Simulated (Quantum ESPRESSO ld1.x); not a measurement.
All-electron atom: Pu4+ in [Rn] 5f4. Calculated with ld1.x of Quantum ESPRESSO 7.5: non-relativistic Kohn-Sham, LDA (Slater exchange, Perdew-Zunger correlation), spin-unpolarised, spherical densities, point nucleus; relativity is left out, which matters for an element this heavy.

Radial electron density D(r) = 4 pi r^2 rho(r):

```
   r/bohr * D(r) (the largest magnitude, 176, reaches the edge; | marks zero)
 0.001115 | *
 0.001287 |  *
 0.001487 |   *
 0.001717 |    *
 0.001999 |     *
 0.002308 |       *
 0.002666 |         *
 0.003103 |            *
 0.003584 |              *
 0.004139 |                  *
 0.004818 |                     *
 0.005565 |                         *
 0.006427 |                            *
 0.007422 |                                *
 0.008641 |                                  *
 0.009979 |                                    *
  0.01152 |                                     *
  0.01342 |                                     *
  0.01549 |                                    *
  0.01789 |                                   *
  0.02083 |                                   *
  0.02406 |                                    *
  0.02778 |                                      *
  0.03209 |                                           *
  0.03735 |                                                *
  0.04314 |                                                     *
  0.04982 |                                                      *
    0.058 |                                                    *
  0.06698 |                                                 *
  0.07736 |                                              *
  0.09006 |                                               *
    0.104 |                                                  *
   0.1201 |                                                     *
   0.1387 |                                                   *
   0.1615 |                                            *
   0.1865 |                                     *
   0.2154 |                                  *
   0.2508 |                                     *
   0.2896 |                                       *
   0.3344 |                                    *
   0.3893 |                           *
   0.4496 |                  *
   0.5193 |             *
   0.5997 |            *
   0.6982 |            *
   0.8063 |          *
   0.9312 |       *
    1.084 |     *
    1.252 |   *
    1.446 |  *
    1.683 |  *
    1.944 | *
    2.245 |*
    2.593 *
    3.018 *
    3.486 *
    4.026 *
    4.687 *
    5.412 *
```

D(r) has 5 maxima, at r = 0.0121, 0.0494, 0.124, 0.292, 0.644 bohr, and minima at 0.0205, 0.0818, 0.215, 0.605 bohr, inside which lie 1.91, 11.42, 30.96, 63.08 electrons.

Cost: the run behind this took 0.73 s of wall time on one thread (processor not recorded).
